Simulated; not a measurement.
Gas-phase electronic energies from the program, PBE0-D4/def2-TZVP geometries. CCSD(T)/CBS is the MP2 limit (def2-TZVPP, def2-QZVPP) plus CCSD(T) − MP2 in def2-TZVPP, frozen cores. DFT in def2-TZVPP. B3LYP here is the variant with VWN-RPA as its local correlation; programs differ in this. Scalar relativity is left out up to krypton. Each species was taken in one conformer, which may not be the lowest.

Consider the redistribution: `F[CH2][ZnH]` + `BSC(=C)[SiH3]` → `B[S][ZnH]` + `C=C([SiH3])CF`.

Q: Is it downhill or uphill in electronic energy at CCSD(T)/CBS, and by how much? (An estimate is asked.)

A: The calculation gave: Downhill: ΔE = -33.6 kcal/mol.

Q: What do these levels give: PBE-D4, B3LYP-D4, ωB97M-V, B2PLYP, PBE, r2SCAN, PBE0, B3LYP, MP2/def2-TZVPP, CCSD(T)/def2-TZVPP, SCS-MP2/def2-QZVPP, MP2/CBS(def2)? (An estimate is asked.)

A: Computed: PBE-D4 -29.8, B3LYP-D4 -30.9, ωB97M-V -33.1, B2PLYP -32.7, PBE -30.5, r2SCAN -33.2, PBE0 -33.5, B3LYP -32.1, MP2/def2-TZVPP -33.1, CCSD(T)/def2-TZVPP -33.6, SCS-MP2/def2-QZVPP -33.3, MP2/CBS(def2) -33.1 kcal/mol.

Largest T1 diagnostic among the species: 0.017.

In def2-TZVPP, CCSD(T) changes the Hartree–Fock value by +6.3 kcal/mol (the triples alone add +1.0 kcal/mol) and MP2 by +6.8 kcal/mol. From PBE to PBE0 (25 % exact exchange), in def2-TZVPP and without D4, ΔE moves by −3.0 kcal/mol. The D4 term adds +1.2 kcal/mol with B3LYP and +0.6 kcal/mol with PBE0; it sums over pairs of atoms, weighted by their polarisabilities, and B3LYP, whose exchange is more repulsive, gets the larger term.

Wall-clock times of runs on species here (6 to 12 atoms): PBE-D4/def2-TZVPP single point (4 runs), 2.1 to 3.4 s each on 2 to 4 threads; B97M-V/def2-TZVPP single point (2 runs), 6.5 to 8.5 s each on 2 threads; MP2/def2-QZVPP single point (2 runs), 26 to 32 s each on 4 threads; CCSD(T)/def2-TZVPP single point (2 runs), 3.1 to 3.3 min each on 4 threads. They ran on various AMD EPYC, Arm Neoverse and Intel Xeon processors. The hosts were shared with other jobs. The program was a development build.
